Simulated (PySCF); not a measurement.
PySCF input file for Zn(SeH)(GeH3) (GeH₄SeZn), SMILES [GeH3][Zn][SeH], PBE/def2-TZVPD. Geometry optimised at B3LYP-D3(BJ)/def2-SVP. The structure was generated by enumeration; whether it is a known compound was not checked. The values are those of a single conformer.

```python
import numpy as np
from pyscf import gto, scf, dft, lo
from pyscf.data import radii
from pyscf.prop.polarizability import rks as pol

mol = gto.M(
    atom='''
    Zn    0.01094050    0.02441921   -0.03663791
    Se    0.93536100    1.28678857   -1.75803256
    H     2.29119699    0.88983654   -1.32151592
    Ge   -0.96342447   -1.26997940    1.74031070
    H    -1.07978461   -2.76814700    1.37354515
    H    -0.12479403   -1.18705858    3.03769105
    H    -2.38752393   -0.77867756    2.09258118
    ''',
    basis='def2-TZVPD',
    charge=0,
    spin=0,
    max_memory=1600,
    verbose=4,
)
mf = dft.RKS(mol, xc='pbe').density_fit(auxbasis='def2-universal-jkfit')
mf.grids.level = 3
mf.conv_tol = 1e-10
mf.max_cycle = 100
mf.kernel()
mf.analyze()

# [left out here: the lines that compute and print the populations, bond orders and multipoles]
```

Program output:

```
PySCF version 2.14.0

[INPUT] verbose = 4
[INPUT] num. atoms = 7
[INPUT] num. electrons = 100
[INPUT] charge = 0
[INPUT] spin (= nelec alpha-beta = 2S) = 0
[INPUT] symmetry False subgroup None
[INPUT] Mole.unit = angstrom
[INPUT] Symbol           X                Y                Z      unit          X                Y                Z       unit  Magmom
[INPUT]  1 Zn     0.010940500000   0.024419210000  -0.036637910000 AA    0.020674548666   0.046145619078  -0.069235615676 Bohr   0.0
[INPUT]  2 Se     0.935361000000   1.286788570000  -1.758032560000 AA    1.767576117599   2.431677977521  -3.322200056468 Bohr   0.0
[INPUT]  3 H      2.291196990000   0.889836540000  -1.321515920000 AA    4.329734808528   1.681547356231  -2.497303158053 Bohr   0.0
[INPUT]  4 Ge    -0.963424470000  -1.269979400000   1.740310700000 AA   -1.820608390004  -2.399913249839   3.288710594650 Bohr   0.0
[INPUT]  5 H     -1.079784610000  -2.768147000000   1.373545150000 AA   -2.040497186420  -5.231039702536   2.595624153225 Bohr   0.0
[INPUT]  6 H     -0.124794030000  -1.187058580000   3.037691050000 AA   -0.235826538681  -2.243215610015   5.740404135542 Bohr   0.0
[INPUT]  7 H     -2.387523930000  -0.778677560000   2.092581180000 AA   -4.511766343545  -1.471487327745   3.954405323619 Bohr   0.0

nuclear repulsion = 644.299483183472
number of shells = 74
number of NR pGTOs = 360
number of NR cGTOs = 198
basis = def2-TZVPD
ecp = {}


[settings echo left out]
init E= -6257.59201320372
  HOMO = -0.256036163546763  LUMO = -0.0662119937942869  gap/eV = 5.16538
cycle= 1 E= -6259.21593050701  delta_E= -1.62  |g|= 1.68  |ddm|= 2.33
  HOMO = -0.194851062388502  LUMO = -0.127398569225817  gap/eV = 1.83548
cycle= 2 E= -6258.37941475667  delta_E= 0.837  |g|= 3.48  |ddm|= 2.88
  HOMO = -0.233828631220003  LUMO = -0.063504867027761  gap/eV = 4.63475
cycle= 3 E= -6259.43238847141  delta_E= -1.05  |g|= 0.366  |ddm|= 2.18
  HOMO = -0.203739571806899  LUMO = -0.0737937795068397  gap/eV = 3.53601
[...]
MO #143 energy= 1.34682806128172   occ= 0
MO #144 energy= 1.4070707691098    occ= 0
MO #145 energy= 1.46121336174528   occ= 0
MO #146 energy= 1.49298762712159   occ= 0
MO #147 energy= 1.52954699264873   occ= 0
MO #148 energy= 1.53405953643633   occ= 0
MO #149 energy= 1.58362101847681   occ= 0
MO #150 energy= 1.6007510863841    occ= 0
MO #151 energy= 1.78665028545586   occ= 0
MO #152 energy= 1.78809952289777   occ= 0
MO #153 energy= 1.82684248105296   occ= 0
MO #154 energy= 1.86587249636551   occ= 0
MO #155 energy= 1.8729362301531    occ= 0
MO #156 energy= 1.87412535430805   occ= 0
MO #157 energy= 1.88175676824001   occ= 0
MO #158 energy= 1.92040296681783   occ= 0
MO #159 energy= 1.97351980465668   occ= 0
MO #160 energy= 2.28273569785246   occ= 0
MO #161 energy= 2.28524358366058   occ= 0
MO #162 energy= 2.36815162636254   occ= 0
MO #163 energy= 2.40267497321932   occ= 0
MO #164 energy= 2.40345001544177   occ= 0
MO #165 energy= 2.46316771533727   occ= 0
MO #166 energy= 2.51397151248861   occ= 0
MO #167 energy= 2.64541444521213   occ= 0
MO #168 energy= 2.6675683130821    occ= 0
MO #169 energy= 2.66772844101194   occ= 0
MO #170 energy= 2.73491860800866   occ= 0
MO #171 energy= 2.7360666429898    occ= 0
MO #172 energy= 2.80654642131031   occ= 0
MO #173 energy= 2.87647787163072   occ= 0
MO #174 energy= 2.8849946815791    occ= 0
MO #175 energy= 2.88908016619987   occ= 0
MO #176 energy= 3.4757767299406    occ= 0
MO #177 energy= 3.52424169738395   occ= 0
MO #178 energy= 3.52861615188422   occ= 0
MO #179 energy= 3.53715309553047   occ= 0
MO #180 energy= 3.6795629667208    occ= 0
MO #181 energy= 3.76478554259871   occ= 0
MO #182 energy= 4.1968147686157    occ= 0
MO #183 energy= 4.29848759418485   occ= 0
MO #184 energy= 4.29873789479419   occ= 0
MO #185 energy= 4.64747558062746   occ= 0
MO #186 energy= 4.66481986153835   occ= 0
MO #187 energy= 4.78272528613343   occ= 0
MO #188 energy= 4.79816940221133   occ= 0
MO #189 energy= 5.22753918152567   occ= 0
MO #190 energy= 5.48960278948718   occ= 0
MO #191 energy= 6.33951138041985   occ= 0
MO #192 energy= 6.33960728056408   occ= 0
MO #193 energy= 6.34367353031896   occ= 0
MO #194 energy= 6.34381668373465   occ= 0
MO #195 energy= 6.35170514603245   occ= 0
MO #196 energy= 6.35242632570161   occ= 0
MO #197 energy= 6.38680378926519   occ= 0
MO #198 energy= 6.71564070240248   occ= 0
 ** Mulliken pop on meta-lowdin orthogonal AOs  **
 ** Mulliken pop  **
pop of  0 Zn 1s           1.99998
pop of  0 Zn 2s           1.99971
pop of  0 Zn 3s           1.99926
pop of  0 Zn 4s           1.02066
pop of  0 Zn 5s           0.01031
pop of  0 Zn 6s           0.00104
pop of  0 Zn 2px          1.99996
pop of  0 Zn 2py          1.99996
pop of  0 Zn 2pz          1.99996
pop of  0 Zn 3px          1.99996
pop of  0 Zn 3py          1.99996
pop of  0 Zn 3pz          1.99996
pop of  0 Zn 4px          0.00495
pop of  0 Zn 4py          0.02064
pop of  0 Zn 4pz          0.01876
pop of  0 Zn 5px          0.00584
pop of  0 Zn 5py          0.00959
pop of  0 Zn 5pz          0.01436
pop of  0 Zn 6px          0.00052
pop of  0 Zn 6py          0.00054
pop of  0 Zn 6pz          0.00041
pop of  0 Zn 7px          0.00023
pop of  0 Zn 7py          0.00013
pop of  0 Zn 7pz          0.00018
pop of  0 Zn 3dxy         1.99122
pop of  0 Zn 3dyz         1.98152
pop of  0 Zn 3dz^2        1.99064
pop of  0 Zn 3dxz         1.98673
pop of  0 Zn 3dx2-y2      1.99505
pop of  0 Zn 4dxy         0.00080
pop of  0 Zn 4dyz         0.00133
pop of  0 Zn 4dz^2        0.00125
pop of  0 Zn 4dxz         0.00093
pop of  0 Zn 4dx2-y2      0.00077
pop of  0 Zn 5dxy         0.00203
pop of  0 Zn 5dyz         0.00216
pop of  0 Zn 5dz^2        0.00214
pop of  0 Zn 5dxz         0.00206
pop of  0 Zn 5dx2-y2      0.00189
pop of  0 Zn 6dxy         0.00037
pop of  0 Zn 6dyz         0.00057
pop of  0 Zn 6dz^2        0.00035
pop of  0 Zn 6dxz         0.00045
pop of  0 Zn 6dx2-y2      0.00018
pop of  0 Zn 4f-3         0.00000
pop of  0 Zn 4f-2         0.00000
pop of  0 Zn 4f-1         0.00000
pop of  0 Zn 4f+0         0.00000
pop of  0 Zn 4f+1         0.00000
pop of  0 Zn 4f+2         0.00000
pop of  0 Zn 4f+3         0.00000
pop of  1 Se 1s           1.99997
pop of  1 Se 2s           1.99958
pop of  1 Se 3s           1.99861
pop of  1 Se 4s           1.84356
pop of  1 Se 5s           0.00615
pop of  1 Se 6s           0.00164
pop of  1 Se 7s           0.00104
pop of  1 Se 2px          1.99998
pop of  1 Se 2py          1.99998
pop of  1 Se 2pz          1.99998
pop of  1 Se 3px          1.99973
pop of  1 Se 3py          1.99978
pop of  1 Se 3pz          1.99977
pop of  1 Se 4px          1.19174
pop of  1 Se 4py          1.80796
pop of  1 Se 4pz          1.72094
pop of  1 Se 5px          0.00654
pop of  1 Se 5py          0.00333
pop of  1 Se 5pz          0.00266
pop of  1 Se 6px          0.00068
pop of  1 Se 6py          0.00092
pop of  1 Se 6pz          0.00157
pop of  1 Se 7px          0.00012
pop of  1 Se 7py          0.00022
pop of  1 Se 7pz          0.00025
pop of  1 Se 3dxy         1.99976
pop of  1 Se 3dyz         1.99980
pop of  1 Se 3dz^2        1.99978
pop of  1 Se 3dxz         1.99975
pop of  1 Se 3dx2-y2      1.99974
pop of  1 Se 4dxy         0.00337
pop of  1 Se 4dyz         0.00868
pop of  1 Se 4dz^2        0.00701
pop of  1 Se 4dxz         0.00500
pop of  1 Se 4dx2-y2      0.00407
pop of  1 Se 5dxy         0.00031
pop of  1 Se 5dyz         0.00103
pop of  1 Se 5dz^2        0.00215
pop of  1 Se 5dxz         0.00031
pop of  1 Se 5dx2-y2      0.00096
pop of  1 Se 6dxy         0.00025
pop of  1 Se 6dyz         0.00064
pop of  1 Se 6dz^2        0.00065
pop of  1 Se 6dxz         0.00029
pop of  1 Se 6dx2-y2      0.00022
pop of  1 Se 7dxy         0.00018
pop of  1 Se 7dyz         0.00050
pop of  1 Se 7dz^2        0.00019
pop of  1 Se 7dxz         0.00028
pop of  1 Se 7dx2-y2      0.00006
pop of  1 Se 4f-3         0.00030
pop of  1 Se 4f-2         0.00044
pop of  1 Se 4f-1         0.00071
pop of  1 Se 4f+0         0.00033
pop of  1 Se 4f+1         0.00020
pop of  1 Se 4f+2         0.00044
pop of  1 Se 4f+3         0.00021
pop of  2 H 1s            0.91028
pop of  2 H 2s            0.00619
pop of  2 H 3s            0.00076
pop of  2 H 2px           0.00257
pop of  2 H 2py           0.00212
pop of  2 H 2pz           0.00175
pop of  2 H 3px           0.00086
pop of  2 H 3py           0.00083
pop of  2 H 3pz           0.00092
pop of  3 Ge 1s           1.99998
pop of  3 Ge 2s           1.99965
pop of  3 Ge 3s           1.99892
pop of  3 Ge 4s           1.30928
pop of  3 Ge 5s           0.00571
pop of  3 Ge 6s           0.00139
pop of  3 Ge 7s           0.00132
pop of  3 Ge 2px          1.99995
pop of  3 Ge 2py          1.99995
pop of  3 Ge 2pz          1.99995
pop of  3 Ge 3px          1.99981
pop of  3 Ge 3py          1.99981
pop of  3 Ge 3pz          1.99981
pop of  3 Ge 4px          0.94317
pop of  3 Ge 4py          0.97367
pop of  3 Ge 4pz          1.03561
pop of  3 Ge 5px          0.00414
pop of  3 Ge 5py          0.00464
pop of  3 Ge 5pz          0.00410
pop of  3 Ge 6px          0.00009
pop of  3 Ge 6py          0.00013
pop of  3 Ge 6pz          0.00013
pop of  3 Ge 3dxy         1.99895
pop of  3 Ge 3dyz         1.99896
pop of  3 Ge 3dz^2        1.99875
pop of  3 Ge 3dxz         1.99870
pop of  3 Ge 3dx2-y2      1.99854
pop of  3 Ge 4dxy         0.00192
pop of  3 Ge 4dyz         0.00323
pop of  3 Ge 4dz^2        0.00221
pop of  3 Ge 4dxz         0.00301
pop of  3 Ge 4dx2-y2      0.00238
pop of  3 Ge 5dxy         0.00165
pop of  3 Ge 5dyz         0.00342
pop of  3 Ge 5dz^2        0.00189
pop of  3 Ge 5dxz         0.00213
pop of  3 Ge 5dx2-y2      0.00074
pop of  3 Ge 6dxy         0.00034
pop of  3 Ge 6dyz         0.00048
pop of  3 Ge 6dz^2        0.00106
pop of  3 Ge 6dxz         0.00059
pop of  3 Ge 6dx2-y2      0.00066
pop of  3 Ge 7dxy         0.00033
pop of  3 Ge 7dyz         0.00033
pop of  3 Ge 7dz^2        0.00093
pop of  3 Ge 7dxz         0.00030
pop of  3 Ge 7dx2-y2      0.00037
pop of  3 Ge 4f-3         0.00047
pop of  3 Ge 4f-2         0.00057
pop of  3 Ge 4f-1         0.00059
pop of  3 Ge 4f+0         0.00019
pop of  3 Ge 4f+1         0.00074
pop of  3 Ge 4f+2         0.00053
pop of  3 Ge 4f+3         0.00016
pop of  4 H 1s            1.01864
pop of  4 H 2s            0.00289
pop of  4 H 3s            0.00045
pop of  4 H 2px           0.00017
pop of  4 H 2py           0.00141
pop of  4 H 2pz           0.00021
pop of  4 H 3px           0.00056
pop of  4 H 3py           0.00035
pop of  4 H 3pz           0.00058
pop of  5 H 1s            1.01800
pop of  5 H 2s            0.00287
pop of  5 H 3s            0.00040
pop of  5 H 2px           0.00050
pop of  5 H 2py           0.00015
pop of  5 H 2pz           0.00111
pop of  5 H 3px           0.00057
pop of  5 H 3py           0.00056
pop of  5 H 3pz           0.00031
pop of  6 H 1s            1.01760
pop of  6 H 2s            0.00287
pop of  6 H 3s            0.00039
pop of  6 H 2px           0.00126
pop of  6 H 2py           0.00025
pop of  6 H 2pz           0.00024
pop of  6 H 3px           0.00036
pop of  6 H 3py           0.00057
pop of  6 H 3pz           0.00048
 [note: PySCF takes these on meta-Lowdin orbitals]
 ** Mulliken atomic charges  **
charge of    0Zn =      0.93066
charge of    1Se =     -0.62433
charge of    2H =      0.07373
charge of    3Ge =     -0.30630
charge of    4H =     -0.02526
charge of    5H =     -0.02448
charge of    6H =     -0.02402
Dipole moment(X, Y, Z, Debye): -0.00225, -0.55516,  0.72302
Mulliken charges [-0.1505 -0.2133  0.1491  0.1245  0.0303  0.0304  0.0296] spin [0. 0. 0. 0. 0. 0. 0.]
lowdin charges [ 0.2303  0.1461 -0.2857  0.4712 -0.1874 -0.1872 -0.1873] spin [0. 0. 0. 0. 0. 0. 0.]
meta_lowdin charges [ 0.9307 -0.6243  0.0737 -0.3063 -0.0253 -0.0245 -0.024 ] spin [0. 0. 0. 0. 0. 0. 0.]
IAO charges [ 1.0386 -0.6758  0.065  -0.28   -0.05   -0.0492 -0.0486] spin [0. 0. 0. 0. 0. 0. 0.]
bond order Zn1-Se2: Mayer 0.997, Wiberg (Lowdin) 1.492
bond order Zn1-H3: Mayer 0.044, Wiberg (Lowdin) 0.205
bond order Se2-H3: Mayer 0.948, Wiberg (Lowdin) 1.573
bond order Zn1-Ge4: Mayer 0.785, Wiberg (Lowdin) 0.939
bond order Se2-Ge4: Mayer 0.089, Wiberg (Lowdin) 0.218
bond order Zn1-H5: Mayer 0.037, Wiberg (Lowdin) 0.141
bond order Ge4-H5: Mayer 0.896, Wiberg (Lowdin) 1.015
bond order Zn1-H6: Mayer 0.039, Wiberg (Lowdin) 0.143
bond order Ge4-H6: Mayer 0.897, Wiberg (Lowdin) 1.014
bond order H5-H6: Mayer 0.017, Wiberg (Lowdin) 0.148
bond order Zn1-H7: Mayer 0.039, Wiberg (Lowdin) 0.143
bond order Ge4-H7: Mayer 0.897, Wiberg (Lowdin) 1.014
bond order H5-H7: Mayer 0.017, Wiberg (Lowdin) 0.148
bond order H6-H7: Mayer 0.016, Wiberg (Lowdin) 0.148
dipole / D [-0.0023 -0.5552  0.723 ] traceless quadrupole (Buckingham) / D A [[ 6.0972 -2.7529  3.2903]
 [-2.7529 -1.8578  3.6057]
 [ 3.2903  3.6057 -4.2393]]
ESP charges [ 0.4023 -0.3313  0.0951 -0.2031  0.0072  0.0046  0.0252]
Isotropic polarizability 103.236829122
Polarizability anisotropy 23.3912001634
 [note: this figure uses the diagonal elements only, so it depends on the orientation and is far below the true anisotropy; the full tensor in bohr^3 has xx 91.68, yy 99.95, zz 118.08, xy 16.95, xz -23.17, yz -28.02]
```

The calculation finished and met its thresholds.
